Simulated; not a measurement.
Calculated with an electronic-structure code (gas phase, PBE0-D4/def2-TZVP geometries, no zero-point term in ΔE). CCSD(T)/CBS is the MP2 limit (def2-TZVPP, def2-QZVPP) plus CCSD(T) − MP2 in def2-TZVPP, frozen cores. This one scheme is used for every species. Functionals use def2-TZVPP. B3LYP here is the variant with VWN-RPA as its local correlation; programs differ in this. One conformer a species, not always the lowest.

`O[SiH2]OC(O)F` → `OC(O)F` + `O[SiH]`  (silylene formation by 1,1-elimination)

CCSD(T)/CBS gives +298.9 kJ/mol.

Another level gave +293.2 kJ/mol. Which?
A. SCS-MP2/def2-TZVPP
B. B3LYP/def2-TZVPP
C. MP2/def2-TZVPP
D. CCSD(T)/def2-TZVPP

D. CCSD(T)/def2-TZVPP 293.2, B3LYP 279.1, MP2/def2-TZVPP 311.2, SCS-MP2/def2-TZVPP 303.0 kJ/mol.

Largest T1 diagnostic among the species: 0.016.

From PBE to PBE0 (25 % exact exchange), in def2-TZVPP and without D4, ΔE moves by +17.9 kJ/mol. The D4 term adds +14.2 kJ/mol with B3LYP and +7.8 kJ/mol with PBE0; it sums over pairs of atoms, weighted by their polarisabilities, and B3LYP, whose exchange is more repulsive, gets the larger term.

CCSD(T)/CBS has its own doubt, a few kJ/mol and more with outer-core shells, so smaller differences from it don't rank the levels.

Wall times of runs on species here (4 to 11 atoms): PBE0-D4/def2-TZVPP single point (3 runs), 0.3 to 3.6 s each; CCSD(T)/def2-TZVPP single point (3 runs), 1 s to 5.9 min each. They ran on 2 to 4 threads of Arm Neoverse V1 or Arm Neoverse V2. The hosts were shared, so the times are rough. The program was a development build.
